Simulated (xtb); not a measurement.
xtb input:

```bash
xtb mol.xyz --gfn 1 --sp --chrg 0 --uhf 0
```
mol.xyz:
```
4

Te    -0.01364257     0.01570217    -1.36551830
Te    -0.02506281     0.00587325     1.36543410
H      1.58370894     0.46887769    -1.51907689
H      0.42897095    -1.59079914     1.52345558
```

Problem. Which total energy does the run end on?

Solution. -8.64760 Eh (GFN1-xTB).
